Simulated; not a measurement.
`[I][GaH][CH]1CO1` + HI → `[I][GaH][I]` + `C1CO1`  (ligand exchange at a Ga–C bond)

Gas-phase electronic energies from the program, PBE0-D4/def2-TZVP geometries. CCSD(T)/CBS is the MP2 limit (def2-TZVPP, def2-QZVPP) plus CCSD(T) − MP2 in def2-TZVPP, frozen cores. DFT in def2-TZVPP. B3LYP here is the variant with VWN-RPA as its local correlation; programs differ in this. Elements past krypton have def2 core potentials. For Ga, I outer-core shells are correlated without core-valence functions, which leaves a few kJ/mol of doubt a bond. Scalar relativity is left out up to krypton. One conformer a species, not always the lowest.

```
             level  ΔE (kJ/mol)  difference from CCSD(T)/CBS
           BLYP-D4       -140.6                          6.0
        r2SCAN0-D4       -155.6                         -9.0
               PBE       -146.0                          0.6
            r2SCAN       -150.6                         -4.0
              PBE0       -153.7                         -7.1
             B3LYP       -152.7                         -6.1
  CCSD(T)/def2-SVP       -147.7                         -1.1
     HF/def2-TZVPP       -174.1                        -27.5
     HF/def2-QZVPP       -174.1                        -27.5
SCS-MP2/def2-QZVPP       -150.6                         -4.0
       CCSD(T)/CBS       -146.6                            0
```

Largest T1 diagnostic among the species: 0.012.

The D4 term adds +4.4 kJ/mol with B3LYP and +2.6 kJ/mol with PBE0; it sums over pairs of atoms, weighted by their polarisabilities, and B3LYP, whose exchange is more repulsive, gets the larger term. From r2SCAN to r2SCAN0 (25 % exact exchange), in def2-TZVPP and without D4, ΔE moves by −6.2 kJ/mol. In def2-TZVPP, CCSD(T) changes the Hartree–Fock value by +31.4 kJ/mol (the triples alone add +2.9 kJ/mol) and MP2 changes it by +25.7 kJ/mol.

CCSD(T)/CBS has its own doubt, a few kJ/mol and more with outer-core shells, so smaller differences from it don't rank the levels.

Wall times of runs on species here (2 to 9 atoms): BLYP-D4/def2-TZVPP single point (4 runs), 0.3 to 2.6 s each on 2 to 4 threads; PBE0-D4/def2-TZVPP single point (4 runs), 0.35 to 4.4 s each on 2 to 4 threads; CCSD(T)/def2-QZVPP single point, 2.6 s on 2 threads; MP2/def2-QZVPP single point (3 runs), 7 to 28 s each on 2 to 4 threads; PBE0-D4/def2-TZVP relaxation (4 runs), 2 s to 1.8 min each on 2 to 4 threads; PBE0-D4/def2-TZVP vibrational analysis (4 runs), 3.6 s to 3.2 min each on 2 to 4 threads. They ran on Arm Neoverse V1 or Arm Neoverse V2 (where recorded). Some hosts were shared with other jobs. The program was a development build.
